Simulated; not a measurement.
Reactions of CH₈OSiSn, SMILES `C[SiH](O)[SnH3]`.

Calculated with an electronic-structure code (gas phase, PBE0-D4/def2-TZVP geometries, no zero-point term in ΔE). CBS: MP2 limit from def2 TZ/QZ plus the TZ coupled-cluster correction, frozen cores. This one scheme is used for every species. Functionals use def2-TZVPP. B3LYP here is the variant with VWN-RPA as its local correlation; programs differ in this. def2 core potentials past Kr. For Br, Sb, Se, Sn outer-core shells are correlated without core-valence functions, which leaves a few kJ/mol of doubt a bond. Scalar relativity is left out up to krypton. One conformer a species, not always the lowest.

| reaction | B3LYP-D4 (kJ/mol) | MP2/CBS(def2) (kJ/mol) | CCSD(T)/CBS(def2) (kJ/mol) |
| --- | --- | --- | --- |
| `C[SiH](O)[SnH3]` + `N[SiH](Cl)Br` → `N[SiH](O)[SnH3]` + `C[SiH](Cl)Br` | -5 | -6 | -6 |
| `C[SiH](O)[SnH3]` + `N[CH2][SbH][CH]=O` → `O=C[SiH](O)[SnH3]` + `[CH3][SbH][CH2]N` | 36 | 36 | 35 |
| `C[SiH](O)[SnH3]` + `C=[Se]` → `C[SiH2][SnH3]` + `OC=[Se]` | 99 | 116 | 114 |
| `C[SiH](O)[SnH3]` + `CO[SiH](O)F` → `C[Si@H](O)O[Si@@H](O)F` + `[CH3][SnH3]` | -197 | -215 | -207 |
| `C[SiH](O)[SnH3]` + `C=C[SiH](O)O` → `C=C[Si@@H](O)O[Si@@H](C)O` + `[SnH4]` | -121 | -114 | -115 |
| `C[SiH](O)[SnH3]` + `NCF` → `FC[NH][SnH3]` + `C[SiH2]O` | 30 | 24 | 25 |
| `C[SiH](O)[SnH3]` + `N[SiH](O)F` → `N[SiH](F)[O][SnH3]` + `C[SiH2]O` | -19 | -22 | -22 |
| `C[SiH](O)[SnH3]` + `N[SiH](O)F` → `C[Si@H](O)N[Si@@H](O)F` + `[SnH4]` | -67 | -62 | -63 |
| `C[SiH](O)[SnH3]` + `CC(=N)O` → `N=C(O)[CH2][SnH3]` + `C[SiH2]O` | 37 | 29 | 32 |
| `C[SiH](O)[SnH3]` + `C=C[SiH2]N[SiH2]O` → `C[SiH](O)N[SiH2]O` + `C=C[SiH2][SnH3]` | -32 | -32 | -33 |

Largest T1 diagnostic: 0.017, for `OC=[Se]`.

Wall times of runs on species here (4 to 18 atoms): PBE0-D4/def2-TZVPP single point (27 runs), 0.55 to 10 s each on 2 to 4 threads, plus one NVIDIA H100 GPU for 5 of the runs; PBE0-D4/def2-TZVP vibrational analysis (14 runs), 11 s to 4 min each on 2 to 4 threads. They ran on various AMD EPYC, Arm Neoverse and Intel Xeon processors (where recorded). Some hosts and some GPUs were shared, so the times are rough. The program was a development build.
